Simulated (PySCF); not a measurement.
Calculation: ωB97X-D3(BJ)/def2-TZVP // B3LYP-D3(BJ)/def2-TZVP (PySCF 2.14.0).

```python
import json, numpy as np
from pyscf import gto, dft
from fastk import lowrank_exchange
atoms = """
Cl    -1.616770    -1.130467    -0.714191
Ge    -0.000098     0.123870    -0.073705
Cl     1.841392    -0.929899    -0.383033
Cl    -0.223089     0.501283     2.025111
H     -0.001436     1.435213    -0.854181
"""
def scf(charge, spin, dm0=None):
    mol = gto.M(atom=atoms, basis='def2-tzvp', ecp={}, charge=charge, spin=spin, verbose=4, max_memory=5040)
    mf = dft.KS(mol, xc='wb97x-d3bj').density_fit(auxbasis="def2-universal-jkfit")
    mf.grids.level = 3
    mf.conv_tol = 1e-8
    mf.max_cycle = 60
    mf.kernel(dm0)
    if not mf.converged:
        mf = mf.newton().run(mf.mo_coeff, mf.mo_occ).undo_soscf()
    return mf
mf = scf(0, 0)
lowrank_exchange(mf)  # same exchange matrices as the stock routine, built faster for response steps
e, occ = np.ravel(mf.mo_energy), np.ravel(mf.mo_occ)
ev = 27.211386245988
occupied, empty = np.sort(e[occ > 0]) * ev, np.sort(e[occ == 0]) * ev
print("highest occupied levels (eV):", np.round(occupied[-6:], 3))
print("lowest empty levels (eV):", np.round(empty[:6], 3))
res = dict(converged=bool(mf.converged), energy=mf.e_tot, dispersion=float(mf.get_dispersion()) if mf.do_disp() else 0.0, nlc=bool(mf.do_nlc()), nao=mf.mol.nao, cycles=mf.cycles,
           occupied=occupied[-8:].tolist(), empty=empty[:8].tolist(), dipole=mf.dip_moment().tolist(), s2=float(mf.spin_square()[0]),
           mulliken=mf.mulliken_pop(verbose=3)[1].tolist(), meta_lowdin=mf.mulliken_meta(verbose=3)[1].tolist())
mf.grids = dft.gen_grid.Grids(mf.mol).set(level=1).build()  # coarser grid for the response steps
for singlet, n in ((True, 6), (False, 3)):
    td = mf.TDA(); td.singlet = singlet; td.nstates = n; td.conv_tol = 1e-4; td.kernel(); td.analyze(verbose=3)
    res["singlets" if singlet else "triplets"] = dict(e=(td.e * ev).tolist(), converged=np.ravel(td.converged).tolist(), f=td.oscillator_strength().tolist() if singlet else None)
json.dump(res, open("result.json", "w"))
```

Output (fastk is a local helper that only speeds up exchange builds; the second block of atomic charges is the meta-Löwdin one):

```
nuclear repulsion = 554.620430894614
number of shells = 59
number of NR pGTOs = 297
number of NR cGTOs = 165
basis = def2-tzvp
ecp = {}

******** <class 'pyscf.df.df_jk.DFRKS'> ********
method = DFRKS
initial guess = minao
damping factor = 0
level_shift factor = 0
DIIS = <class 'pyscf.scf.diis.CDIIS'>
diis_start_cycle = 1
diis_space = 8
diis_damp = 0
SCF conv_tol = 1e-08
SCF conv_tol_grad = None
SCF max_cycles = 60
direct_scf = False
XC library pyscf.dft.libxc version 7.1.2
    S. Lehtola, C. Steigemann, M. J. T. Oliveira, and M. A. L. Marques,  SoftwareX 7, 1–5 (2018)
XC functionals = wb97x-d3bj
    N. Mardirossian and M. Head-Gordon,  Phys. Chem. Chem. Phys. 16, 9904–9924 (2014)
radial grids:
    Treutler-Ahlrichs [JCP 102, 346 (1995); DOI:10.1063/1.469408] (M4) radial grids

becke partition: Becke, JCP 88, 2547 (1988); DOI:10.1063/1.454033
grids dens level: 3
symmetrized grids: False
small_rho_cutoff = 0
Initial guess from minao.
tot grids = 87088
******** <class 'pyscf.df.df.DF'> ********
auxbasis = def2-universal-jkfit
Create RSH-DF object <pyscf.df.df.DF object at 0x6a15b9cf810> for omega=0.3
******** <class 'pyscf.df.df.DF'> ********
auxbasis = auxmol.basis = def2-universal-jkfit
Calc dispersion correction with DFTD3.
Parameters: xc=wb97x, version=d3bj, atm=False
init E= -3457.94186605903
  HOMO = -0.385768482962909  LUMO = -0.0427429417221852  gap/eV = 9.33420
cycle= 1 E= -3458.2329680993  delta_E= -0.291  |g|= 0.852  |ddm|=  1.9
  HOMO = -0.425760169396018  LUMO = -0.045299876931697  gap/eV = 10.35285
cycle= 2 E= -3458.24027103897  delta_E= -0.0073  |g|= 0.97  |ddm|= 1.04
  HOMO = -0.43454774084188  LUMO = 0.0104218328147709  gap/eV = 12.10824
cycle= 3 E= -3458.35264315229  delta_E= -0.112  |g|= 0.0364  |ddm|= 0.473
  HOMO = -0.437896553697691  LUMO = 0.0194042053823367  gap/eV = 12.44379
cycle= 4 E= -3458.35309936483  delta_E= -0.000456  |g|= 0.0169  |ddm|= 0.0517
  HOMO = -0.437109308278883  LUMO = 0.0194582769197744  gap/eV = 12.42384
cycle= 5 E= -3458.35318240613  delta_E= -8.3e-05  |g|= 0.00438  |ddm|= 0.0166
  HOMO = -0.437075151793006  LUMO = 0.020016697181795  gap/eV = 12.43810
cycle= 6 E= -3458.35319322949  delta_E= -1.08e-05  |g|= 0.000852  |ddm|= 0.00859
  HOMO = -0.437215203290965  LUMO = 0.0198724354677111  gap/eV = 12.43799
cycle= 7 E= -3458.35319396102  delta_E= -7.32e-07  |g|= 0.000324  |ddm|= 0.00226
  HOMO = -0.437177535136633  LUMO = 0.0199174366258639  gap/eV = 12.43819
cycle= 8 E= -3458.35319401302  delta_E= -5.2e-08  |g|= 8.59e-05  |ddm|= 0.0005
  HOMO = -0.43718609804344  LUMO = 0.0199201953148886  gap/eV = 12.43850
cycle= 9 E= -3458.35319401916  delta_E= -6.14e-09  |g|= 1.25e-05  |ddm|= 0.00023
  HOMO = -0.43718701559938  LUMO = 0.0199192099777115  gap/eV = 12.43849
Extra cycle  E= -3458.35319401928  delta_E= -1.21e-10  |g|= 5.99e-06  |ddm|= 2.57e-05
converged SCF energy = -3458.35319401928
highest occupied levels (eV): [-12.611 -12.611 -12.132 -12.132 -12.051 -11.896]
lowest empty levels (eV): [0.542 2.007 2.007 3.274 6.215 6.788]
Calc dispersion correction with DFTD3.
Parameters: xc=wb97x, version=d3bj, atm=False
Dipole moment(X, Y, Z, Debye): -0.00116,  1.33465, -0.79419
 ** Mulliken atomic charges  **
charge of    0Cl =     -0.25900
charge of    1Ge =      0.70278
charge of    2Cl =     -0.25899
charge of    3Cl =     -0.25898
charge of    4H =      0.07419
 ** Mulliken atomic charges  **
charge of    0Cl =     -0.27752
charge of    1Ge =      0.87901
charge of    2Cl =     -0.27751
charge of    3Cl =     -0.27751
charge of    4H =     -0.04648
tot grids = 28840

******** <class 'pyscf.tdscf.rks.TDA'> for <class 'pyscf.df.df_jk.DFRKS'> ********
nstates = 6 singlet
deg_eia_thresh = 1.000e-03
wfnsym = None
conv_tol = 0.0001
eigh lindep = 1e-12
eigh level_shift = 0
eigh max_cycle = 100

Excitation energies (eV)
[6.96884107 7.24993736 7.25000289 7.30322806 7.61088806 7.61095501]

** Singlet excitation energies and oscillator strengths **
Excited State   1:      6.96884 eV    177.91 nm  f=0.0000
Excited State   2:      7.24994 eV    171.01 nm  f=0.0241
Excited State   3:      7.25000 eV    171.01 nm  f=0.0241
Excited State   4:      7.30323 eV    169.77 nm  f=0.0675
Excited State   5:      7.61089 eV    162.90 nm  f=0.0351
Excited State   6:      7.61096 eV    162.90 nm  f=0.0351

******** <class 'pyscf.tdscf.rks.TDA'> for <class 'pyscf.df.df_jk.DFRKS'> ********
nstates = 3 triplet
deg_eia_thresh = 1.000e-03
wfnsym = None
conv_tol = 0.0001
eigh lindep = 1e-12
eigh level_shift = 0
eigh max_cycle = 100

Excitation energies (eV)
[6.46243676 6.53900462 6.61807157]

** Triplet excitation energies and oscillator strengths **
Excited State   1:      6.46244 eV    191.85 nm  f=0.0000
Excited State   2:      6.53900 eV    189.61 nm  f=0.0000
Excited State   3:      6.61807 eV    187.34 nm  f=0.0000
```

Cost: about 120 core-seconds (a rough figure).
